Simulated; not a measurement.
Species: Es66+. Configuration: [Ar] 3d10 4s2 4p2.75 4d0.25 (fractional occupations, a model configuration).

Calculated with a radial shooting solver on a logarithmic mesh with Libxc functionals: scalar-relativistic Kohn-Sham, exchange-only B88, spin-unpolarised, spherical densities, finite nucleus; Fermi nuclear charge, rms radius 5.85 fm (estimated from 0.836 A^(1/3) + 0.57 fm).

Energy parts (Ry):
total: -59855.1711
kinetic: 74274.0838
electron-nucleus: -142682.7232
Hartree: 9292.7127
exchange: -739.2443

Orbitals (lengths in bohr, moments of r in powers of bohr; <r^-3> diverges for s and p1/2):
1s: occ. 2; eigenvalue (Ry) -10527.66
2s: occ. 2; eigenvalue (Ry) -2273.776
2p: occ. 6; eigenvalue (Ry) -1895.877; <r^-3> 65600
3s: occ. 2; eigenvalue (Ry) -801.1161
3p: occ. 6; eigenvalue (Ry) -696.5510; <r^-3> 17100
3d: occ. 10; eigenvalue (Ry) -619.3725; <r^-3> 1779
4s: occ. 2; eigenvalue (Ry) -391.3385
4p: occ. 2.75; eigenvalue (Ry) -352.2674; <r^-3> 6147
4d: occ. 0.25; eigenvalue (Ry) -321.5153; <r^-3> 639.9

The highest occupied level is 4d at -4374.4 eV. Summed over all electrons, <r^2> = 0.7653 bohr^2, which gives a Langevin (diamagnetic) susceptibility term of -0.606 x 10^-6 cm^3/mol. The electron density at the nucleus is 1.258e+07 e/bohr^3 (large components only).

Cost: the calculation behind this took 0.13 s of wall time on one thread (processor not recorded).
